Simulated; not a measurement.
The nitrogen ion N+, 6 electrons, occupied as [He] 2s2 2p2 (the NIST ground configuration).

Method: scalar-relativistic Kohn-Sham, SOGGA, spin-polarised, spherical densities, point nucleus; open shells are filled with parallel spins first; computed with a radial shooting solver on a logarithmic mesh with Libxc functionals.

Energy parts (Ry):
| part | energy |
|---|---|
| total | -107.54825 |
| kinetic | 107.39622 |
| electron-nucleus | -247.52406 |
| Hartree | 44.59500 |
| exchange-correlation | -12.01541 |

Orbitals (lengths in bohr, moments of r in powers of bohr; r(90%) holds 90 % of the orbital's charge):
orbital  occ.  eigenvalue (Ry)  r(90%)    <r^4>
1s up       1        -29.38771   0.413  0.01363
1s down     1        -29.28881   0.412  0.01339
2s up       1         -2.46841    1.95    6.156
2s down     1         -2.18633    2.02    7.113
2p up       2         -1.60706    2.10    8.676
2p down     0         -1.32746    2.26    11.57

The highest occupied level is 2p up at -21.865 eV. Spin moment in Bohr magnetons: 2. For comparison, the ionisation energy in NIST's Atomic Spectra Database is 29.601 eV (semi-empirical). In exact Kohn-Sham theory the highest level is minus the ionisation energy, but local and semilocal functionals leave it too shallow, through self-interaction and a potential that decays too fast; potentials with the right tail come closer. The density falls to 0.001 e/bohr^3 at r = 3.00 bohr.

The run behind this took 0.1 s (wall time) on one thread (processor not recorded).
